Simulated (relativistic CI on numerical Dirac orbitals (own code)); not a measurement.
Method of calculation: Dirac-Coulomb-Breit CI, separate exchange-only KLI orbitals for each configuration, a model potential for QED, unscaled Slater integrals (own radial code, finite nucleus).

CI space (outside the closed core [Ar] 3d10): 4s²4p², 4s²4p4d, 4s4p³, 4s²4d², 4p⁴, 4s²4p4f, 4s4p²4d, 4s²4f², 4s4p²4f, 4p²4d², 4s²4d4f, 4s4p4d², 4p³4d, 4p²4f², 4s4p4d4f, 4p³4f, 4s4p4f², 4s²4d5s, 4p²4d4f, 4s²4p5s, 4s²4f5s, 4s²4p5p, 4s4p4d5s, 4p³5s, 4s²4p5d, 4s4p²5s, 4s4p4f5s, 4s²4p5f, 4p²4d5s, 4s²4p5g, 4s4p²5p, 4s²5s², 4p²4f5s, 4s4p²5d, 4s²4p6s, 4s4p²5f. Levels of other configurations are missing.

At this charge energies of transitions that change n are usually good to better than 1 %, and those within a shell (Δn = 0) to a few per cent.

Outline of the computed level scheme of Md LXX. Lowest level of each configuration: 4s²4p² ³P0 at 0.00 eV; 4s4p³ ³P°2 at 692.25 eV; 4s²4p4d ³F°2 at 768.32 eV; 4s4p²4d ³D1 at 946.56 eV; 4s²4p4f ³G3 at 1154.77 eV; 4s4p²4f ³F°2 at 1334.52 eV; 4p⁴ ³P2 at 1413.13 eV.

Some strong electric-dipole decays among the lowest 45 levels: 4s²4p4d ³D°1 → 4s²4p² ³P0 (2.1e+13 s⁻¹); 4s²4p4d ³P°0 → 4s²4p² ³P1 (1.5e+13 s⁻¹); 4s²4p4d ³P°1 → 4s²4p² ³P1 (1.4e+13 s⁻¹); 4s²4p4d ³F°3 → 4s²4p² ¹D2 (1.2e+13 s⁻¹); 4s²4p4d ³D°2 → 4s²4p² ¹D2 (1.1e+13 s⁻¹); 4s4p³ ¹D°2 → 4s²4p² ¹D2 (1.0e+13 s⁻¹); 4s4p³ ³S°1 → 4s²4p² ¹D2 (9.3e+12 s⁻¹); 4p⁴ ¹S0 → 4s4p³ ¹P°1 (7.8e+12 s⁻¹).

LS names give the leading component of a level, which can be under half, so a name can repeat, a term be missing and a line seem to break the LS rules.

The run behind this took 3.2 s of wall time on one thread (processor not recorded).
